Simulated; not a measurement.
The first iterations of a band of BClFH₃O (7 atoms, charge 0, multiplicity 1).

The calculation used RKS BLYP-D4/def2-SVP.

```yaml
movable_images: 5
climbing_image: yes
spring: 5.0 eV/Å²
optimiser: quadratic models (default)
start_path: through a guess of the saddle point
force_threshold: 0.05 eV/Å
iteration_limit: 60
end_points: relaxed
```

Image 0:

```xyz
7
Properties=species:S:1:pos:R:3
B 0.047 0.060 0.226
H 0.403 0.829 1.089
Cl 1.201 -0.130 -1.219
F -1.279 0.029 -0.106
O 0.237 -1.528 0.963
H 0.794 -1.988 0.289
H -0.657 -1.933 0.888
```

Image 6:

```xyz
7
Properties=species:S:1:pos:R:3
B 0.131 -0.712 -0.617
H -0.109 0.501 2.266
Cl 1.356 0.418 -1.215
F -1.165 -0.385 -0.732
O 0.519 -1.883 -0.055
H -0.243 -2.428 0.223
H 0.255 -0.173 2.262
```

| iteration | highest image above the first end (eV) | largest band force component (eV/Å) |
| --- | --- | --- |
| 1 | 5.424 | 33.028 |
| 2 | 1.502 | 4.258 |
| 3 | 1.220 | 7.407 |
| 4 | 1.168 | 1.252 |
| 5 | 0.749 | 1.349 |
| 6 | 0.581 | 0.941 |

Does the band converge within its limit, and where does its top end?

The forces met the threshold. It ended after 18 iterations with the highest image 1.057 eV above the first end. Neighbouring images differ by up to 1.7 eV, so the band resolves the path poorly. A vibrational analysis at the climbing image gives one clearly imaginary mode, 1329i cm⁻¹: a first-order saddle point. The orbitals stay closed-shell, which can raise the energy where a bond breaks towards radicals; this wasn't checked here.

Run time: 3 min on 1 thread of Arm Neoverse V1, with other jobs on the host, peak memory 0.15 GiB.
